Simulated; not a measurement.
Values are calculated unless marked as measured or tabulated.
Th+, 89 electrons, occupied as [Rn] 6d1 7p2 (not the ground configuration). Code: a radial shooting solver on a logarithmic mesh with Libxc functionals. Model: Dirac Kohn-Sham, PBE, spin-unpolarised, spherical densities, finite nucleus; open shells fill j = l - 1/2 first; Fermi nuclear charge, rms radius 5.7848 fm.

Unscreened Slater integrals over Kohn-Sham orbitals (eV). Large and small components are both included. Empty in this configuration: 6d5/2.

integral           value
F0(7p1/2,7p1/2)   5.5825
F0(7p1/2,6d3/2)   6.5122
G1(7p1/2,6d3/2)   1.8644
F0(7p1/2,6p3/2)   6.8753
G2(7p1/2,6p3/2)  0.47639
F0(7p1/2,6p1/2)   6.9618
G0(7p1/2,6p1/2)  0.30158
F0(7p1/2,6d5/2)   6.4582
G3(7p1/2,6d5/2)   1.4946
F0(6d3/2,6d3/2)   8.9905
F2(6d3/2,6d3/2)   4.7734
F0(6d3/2,6p3/2)   10.332
F2(6d3/2,6p3/2)   5.0598
G1(6d3/2,6p3/2)   5.7331
G3(6d3/2,6p3/2)   3.5967
F0(6d3/2,6p1/2)   10.637
G1(6d3/2,6p1/2)   4.6319
F0(6d3/2,6d5/2)   8.8104
F2(6d3/2,6d5/2)   4.6692
G2(6d3/2,6d5/2)   4.6602
G4(6d3/2,6d5/2)   3.1118
F0(6p3/2,6p3/2)   12.775
F2(6p3/2,6p3/2)   7.0073
F0(6p3/2,6p1/2)   13.468
G2(6p3/2,6p1/2)   7.0302
F0(6p3/2,6d5/2)   10.041
F2(6p3/2,6d5/2)   4.7944
G1(6p3/2,6d5/2)   5.2214
G3(6p3/2,6d5/2)   3.2845
F0(6p1/2,6p1/2)   14.345
F0(6p1/2,6d5/2)   10.314
G3(6p1/2,6d5/2)   2.6225
F0(6d5/2,6d5/2)   8.6428
F2(6d5/2,6d5/2)   4.5843
F4(6d5/2,6d5/2)   3.0591

The calculation behind this took 0.17 s of wall time on one thread (processor not recorded).
